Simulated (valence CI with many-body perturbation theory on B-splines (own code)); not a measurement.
## Level structure of Pa68+

Computed by relativistic CI+MBPT: five valence electrons over a frozen Dirac-Fock core [Ar], a basis of 7 s, 7 p, 8 d, 6 f, 4 g, 1 h functions for each j, with the one-electron correlation potential Σ1, the two-electron term Σ2, the three-electron term Σ3, Breit, model QED; selected CI, second order for the rest, scaled by the run's own slope (own B-spline code, finite nucleus).

No measured spectrum was set against this ion. As an estimate, large intervals hold to a few tenths of a per cent, small ones and those within an open d or f shell to about a per cent. The list stops below the first excitations out of the core. Only levels of the ground parity were solved; by the run's estimate the other parity begins above the list, which can be wrong where configurations are misplaced.

Levels 1 to 10 of 10, with energies above the lowest level, (3d3/2^4 3d5/2) J=5/2. "Leading %" is the weight of the configuration and term that name the level; weights of strongly mixed levels are sums over their largest components and can fall short. In the jj column 3d3/2^4 stands for four electrons in 3d with j = 3/2. Lifetimes count E1, E2, E3, M1 and M2 decay at the calculated energies, and are blank where another channel may lead or the interval is too uncertain; long ones can be off by a factor of two.

```csv
No.,Configuration,Term,J,E (eV),Leading %,Leading jj,Lifetime,g
1,3d5,2D,5/2,0.00,28,3d3/2^4 3d5/2 (99 %),,1.218
2,3d5,6S,5/2,173.00,29,3d3/2^3 3d5/2^2 (99 %),12.8 ns,1.306
3,3d5,4G,7/2,186.75,30,3d3/2^3 3d5/2^2 (100 %),30.2 ns,1.155
4,3d5,2H,11/2,187.13,47,3d3/2^3 3d5/2^2 (100 %),,1.081
5,3d5,4D,3/2,190.28,37,3d3/2^3 3d5/2^2 (100 %),14.1 ns,1.102
6,3d5,2G,9/2,195.81,37,3d3/2^3 3d5/2^2 (100 %),60.3 μs,1.118
7,3d5,2D,5/2,201.81,41,3d3/2^3 3d5/2^2 (99 %),1.59 μs,1.113
8,3d5,2F,7/2,206.99,39,3d3/2^3 3d5/2^2 (100 %),465 ns,1.052
9,3d5,2S,1/2,209.31,37,3d3/2^3 3d5/2^2 (98 %),10.4 μs,1.700
10,3d5,2D,3/2,233.20,67,3d3/2^3 3d5/2^2 (98 %),278 ns,0.804
```

The ionisation energy to 3d4 3P_0 of the next ion comes out as 8035.2 eV (NIST: 8040 ± 50 eV (theoretical)). All 10 levels together are meant to be complete up to 331.16 eV.

Time and hardware: a run of the calculation behind this took 57 s on one thread of Arm Neoverse N1. The host was shared with other jobs.
